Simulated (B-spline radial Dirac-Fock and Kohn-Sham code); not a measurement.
## Bk⁴⁺: non-radiative channels of the N7 vacancy

System: the Bk⁴⁺ ion in the configuration [Rn] 5f7, inside a Watson sphere of charge -4 and radius 2.2 Å (a model of the Madelung potential; inside it an electron's potential energy is raised by 26.2 eV).

The computed values come from a radial atomic solver: a relativistic independent-particle model: LDA orbitals of the hole state, radiative multipoles to third order, Auger rates from the Coulomb interaction with a continuum orbital, Dirac-Fock energies. Kinetic energies are configuration averages from the vacuum level; the two-hole energies are estimated from single-hole states.

```tsv
transition	kinetic energy (eV)	width (meV)	share (%)
N7-O1O6	45.97	4.24	0.7
N7-O1O7	47.70	39.6	6.6
N7-O3O4	64.98	56.4	9.4
N7-O3O5	78.39	124	20.6
N7-O2O7	125.1	36.0	6.0
N7-O3P1	150.4	4.76	0.8
N7-O3P3	193.4	4.18	0.7
N7-O4O5	193.4	11.3	1.9
N7-O3O6	201.6	8.48	1.4
N7-O3O7	203.5	65.2	10.8
N7-O5O5	205.7	6.82	1.1
N7-O4P3	309.5	2.22	0.4
N7-O4O7	319.9	56.9	9.4
N7-O5P3	321.4	4.71	0.8
N7-O5O6	330.2	6.18	1.0
N7-O5O7	332.4	76.6	12.7
N7-O7P1	403.3	7.24	1.2
N7-O7P2	430.2	6.42	1.1
N7-O7P3	445.9	10.4	1.7
N7-O6O7	455.4	26.9	4.5
N7-O7O7	457.1	28.2	4.7
```

The listed channels hold 97 % of the non-radiative rate. Summed by principal shells, of 0.602 eV in all: NOO 91.3 %, NOP 8.6 %.
